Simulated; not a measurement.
Values are calculated unless marked as measured or tabulated.
Species: Es3+. Configuration: [Xe] 4f14 5d10 5f12 6p6 (not the ground configuration). Code: a radial shooting solver on a logarithmic mesh with Libxc functionals. Model: scalar-relativistic Kohn-Sham, PBE, spin-polarised, spherical densities, finite nucleus; open shells are filled with parallel spins first (spin-orbit coupling, left out, can overturn this in heavy ions); Fermi nuclear charge, rms radius 5.85 fm (estimated from 0.836 A^(1/3) + 0.57 fm).

Unscreened Slater integrals over Kohn-Sham orbitals (hartree). They are taken over the spin-up orbitals.

integral,value
"F0(5f,5f)",0.82326
"F2(5f,5f)",0.40718
"F4(5f,5f)",0.26525
"F6(5f,5f)",0.19453
"F0(5f,6p)",0.64712
"F2(5f,6p)",0.28362
"G2(5f,6p)",0.18346
"G4(5f,6p)",0.13582
"F0(5f,5d)",0.95868
"F2(5f,5d)",0.45745
"F4(5f,5d)",0.29589
"G1(5f,5d)",0.54757
"G3(5f,5d)",0.33871
"G5(5f,5d)",0.24190
"F0(6p,6p)",0.57113
"F2(6p,6p)",0.31334
"F0(6p,5d)",0.69810
"F2(6p,5d)",0.22843
"G1(6p,5d)",0.064552
"G3(6p,5d)",0.062048
"F0(5d,5d)",1.1833
"F2(5d,5d)",0.62568
"F4(5d,5d)",0.42692

Derived for the open shells (J is the average intra-shell exchange parameter used in DFT+U). 5f: F4/F2 = 0.651, F6/F2 = 0.478, J = (286 F2 + 195 F4 + 250 F6)/6435 = 0.03369 hartree.

Cost: the calculation behind this needed 0.45 s of wall time on one thread (processor not recorded).
